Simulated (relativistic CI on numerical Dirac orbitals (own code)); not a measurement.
# Np12+: q coefficients

Calculated at this level of theory: Dirac-Coulomb-Breit CI, KLI orbitals optimised for each configuration, derivatives by finite differences, unscaled Slater integrals, QED left out (own radial code, finite nucleus).

CI space (outside the closed core [Xe] 4f14 5d10): 6s2.6p, 6s2.5f, 6s.6p2, 6s2.6d, 6p3, 6s.5f2, 6p.5f2, 6s.6p.5f. Levels of other configurations are missing.

With x = (α/α₀)² − 1 an excitation energy changes as ω = ω₀ + qx; K = 2q/ω₀ is the relative enhancement. Terms are leading LS components, so labels can repeat.

Lowest level 6s2.6p 2P°_1/2.

```csv
Level,ω₀ (cm⁻¹),q (cm⁻¹),K
6s2.5f 2F°_5/2,124431,253600,4.08
6s2.6p 2P°_3/2,128794,186100,2.89
6s2.5f 2F°_7/2,134040,260600,3.89
6s.6p2 4P_1/2,182342,61910,0.679
6s.6p.5f 4G_5/2,273669,296000,2.16
6s.6p2 4P_3/2,280979,236700,1.68
6s.6p.5f 4G_7/2,285081,306100,2.15
6s.6p.5f 4D_5/2,292248,288600,1.98
6s.6p.5f 4F_3/2,292398,308800,2.11
6s.6p.5f 2F_7/2,292944,307100,2.1
6s.6p.5f 4G_9/2,302300,319000,2.11
6s.6p2 2D_5/2,302478,276500,1.83
6s.6p.5f 2G_7/2,313217,316900,2.02
6s.6p.5f 2F_5/2,313925,306500,1.95
6s.6p2 2D_3/2,330695,241200,1.46
6s.6p2 2P_1/2,342811,222900,1.3
6s.5f2 4H_7/2,397876,543600,2.73
6s.6p.5f 4F_7/2,400280,495000,2.47
6s.5f2 4H_9/2,401466,544800,2.71
6s.6p.5f 4F_5/2,402116,495800,2.47
6s.6p.5f 4G_9/2,403693,500400,2.48
6s.5f2 4F_3/2,404467,499700,2.47
6s.5f2 4H_11/2,407329,553300,2.72
```

At this charge transitions that keep the count of f electrons are usually good to a few per cent. Levels and lines within the n = 5 or 6 shells can be off by up to 10 % or somewhat more, and those that change n by about 2 %, since core polarisation is missing. Levels that differ in their count of f electrons can be misplaced by several ten thousand cm⁻¹, since the correlation energy of f electrons is missing or only estimated; rates across such gaps can be off by orders of magnitude.
